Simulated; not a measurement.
System: C4H5, net charge 0, doublet state. It need not be the lowest isomer of its formula. 
Geometry from a B3LYP-D3(BJ)/def2-TZVP optimisation:
```
C
C 1 1.3114
H 2 1.0758 1 148.84
C 1 1.4490 2 63.60 3 178.42
H 4 1.0902 1 129.72 2 114.82
C 1 1.4702 2 150.29 3 -0.61
H 6 1.0899 1 112.05 2 1.58
H 6 1.0931 7 109.08 1 122.22
H 6 1.0937 7 109.09 8 116.17
```
Charge 0, spin multiplicity 2.

Quantity: atomisation energy (electronic, to ground-state atoms); the coupled-cluster value holds the core correlation from cc-pwCVTZ, in eV. Correlated levels leave the core frozen unless marked. Open shells are spin-unrestricted. Spin-orbit coupling is left out. No relativistic terms. Basis-set limits of correlation are two-point, X^-3; Hartree-Fock from the larger set. [CCSD(T)-MP2]/basis is that difference in the basis named.

Level to compare with: RI-MP2/CBS(aug-cc-pVTZ,aug-cc-pVQZ)+[CCSD(T)-MP2]/aug-cc-pVTZ plus the core term, 38.03 eV. It is a level with limits of its own, and the differences hold the functionals' basis error too.

Task: Rank these functionals by how close they come to RI-MP2/CBS(aug-cc-pVTZ,aug-cc-pVQZ)+[CCSD(T)-MP2]/aug-cc-pVTZ, closest first: r2SCAN0/def2-TZVPD; SVWN5/def2-TZVPD; B3LYP/def2-TZVPD; PBE0/def2-TZVPD.

Result: B3LYP/def2-TZVPD (global hybrid, 37.87 eV, difference -0.16), r2SCAN0/def2-TZVPD (hybrid meta-GGA, 37.79 eV, difference -0.24), PBE0/def2-TZVPD (global hybrid, 38.55 eV, difference 0.52), SVWN5/def2-TZVPD (LDA, 43.90 eV, difference 5.87)
